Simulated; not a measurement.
Results at the PBE0-D4/def2-TZVP geometry: HOMO–LUMO gap (PBE/def2-TZVPP) 2.18 eV; LUMO energy (ωB97M-V/def2-TZVPP) -1.07 eV; size of the dipole moment (ωB97M-V/def2-TZVPP) 0.82 D.

Each molecule was computed in one conformer, which needn't be the lowest.

Task: Which molecule gave them?
A. `C=[C](Cl)[AlH][CH3]`
B. `NC1=C[SiH]1[SiH3]`
C. `C[SiH2][B]([AlH2])[SiH3]`
D. `B[SiH](C)CO`

Result: C. The others give `NC1=C[SiH]1[SiH3]`: 4.18, 1.49, 2.24; `C=[C](Cl)[AlH][CH3]`: 3.89, 0.10, 2.19; `B[SiH](C)CO`: 2.38, -0.52, 1.08.

Wall time of a run on species here: PBE0-D4/def2-TZVP vibrational analysis, 2.5 min. It ran on 4 threads of AMD EPYC 9B14. Shared host; development build.
